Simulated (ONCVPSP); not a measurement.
**PBE ONCV dataset for phosphorus (P), scalar-relativistic all-electron reference.**

phosphorus (P), optimised norm-conserving Vanderbilt (ONCV), made with ONCVPSP 4.0.1 (PBE, scalar-relativistic). Core [Ne], reference 3s2 3p2 (charge +1). Waves: 3s: rc 1.20 bohr, ncon 5, nbas 8, qcut 5.2 1/bohr, 3 projectors, debl 2.7 Ha; 3p: rc 1.75 bohr, ncon 4, nbas 9, qcut 5.5 1/bohr, 1 projector. Local part: polynomial inside 0.85 bohr (lpopt 5, dvloc0 6 Ha). Core correction: polynomial model core, fcfact 0.3.

(1) Is a potential produced?

## Answers

(1) No. ONCVPSP 4.0.1 stopped with "optimize: ERROR ps0norm > uunorm, code will stop": the continuity conditions at rc already need more norm inside rc than the all-electron wave has, so norm conservation cannot be met. It happened in the s channel.

The ONCVPSP run behind this lasted 0.21 s of wall time on one thread (processor not recorded).
